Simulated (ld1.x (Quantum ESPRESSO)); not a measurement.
**PBE PAW dataset for berkelium, scalar-relativistic all-electron reference.**

- Element: berkelium (Bk)
- Generator: ld1.x (Quantum ESPRESSO) 7.5
- Type: PAW
- Functional: PBE
- Relativity: scalar-relativistic
- Frozen core: [Xe] 4f14 5d10
- Valence charge: 19
- Reference configuration: 5f9 6s2 6p6 6d0 7s2 7p0
- Partial waves: 6s (bound): rcut 1.70, rcutus 1.85 bohr; 7s (bound): rcut 1.70, rcutus 1.85 bohr; 6p (bound): rcut 2.20, rcutus 2.55 bohr; 7p (bound, empty): rcut 2.20, rcutus 2.55 bohr; 6d (bound, empty): rcut 3.10, rcutus 3.45 bohr; 6d channel at 4.05 Ry: rcut 3.10, rcutus 3.45 bohr; 5f (bound): rcut 1.15, rcutus 1.40 bohr; 5f channel at 2.7 Ry: rcut 1.15, rcutus 1.40 bohr
- Local potential: all-electron potential smoothed inside 2.90 bohr (lloc = -2)
- Core correction: a·sin(br)/r model core, default radius (ld1.x builds one for every PAW set, though the input has nlcc=.false.)
- Augmentation charge: BESSEL, radius 1.00 bohr

All-electron outer shells of the reference configuration (PBE, scalar-relativistic, ld1.x):

| shell | level (eV) | outermost node (bohr) | outermost maximum (bohr) |
| --- | --- | --- | --- |
| 5p | -252.34 | 0.37 | 0.64 |
| 5d | -121.38 | 0.39 | 0.71 |
| 6s | -54.46 | 0.70 | 1.21 |
| 6p | -23.74 | 0.80 | 1.47 |
| 7s | -3.94 | 1.59 | 3.32 |
| 5f | -3.58 | 0.39 | 0.89 |
| 6d | -0.90 | 0.96 | 2.43 |
| 7p | -0.89 | 2.08 | 5.14 |

(1) Estimate the cutoffs (Ry, on a coarse ladder) from which the occupation-weighted sum of valence levels, in a spherical-Bessel basis at the reference potential, stays within 10 and 1 mRy of its value at 400 Ry.

(2) Does the potential have ghost states?

(3) Is the overlap operator S = 1 + Σ q|β⟩⟨β| positive definite (Bessel basis up to 400 Ry)?

(4) Which valence shell sets the plane-wave cutoff?

Results:

(1) 100 Ry and 160 Ry.

(2) No extra level below or beside the all-electron valence levels (s, p, d, f tested).

(3) Yes: its lowest eigenvalue is 0.10 (p channel).

(4) 5f: its level needs 100 Ry to come within 1 mRy, against 18 Ry for 6s.

Its largest configuration-test error is -11 meV (5f9 6s2 6p6 6d0 7s0 7p0). Test run stopped at test 3 of 7 (negative rho).

The run behind this took 2.5 s of wall time on one thread (processor not recorded).
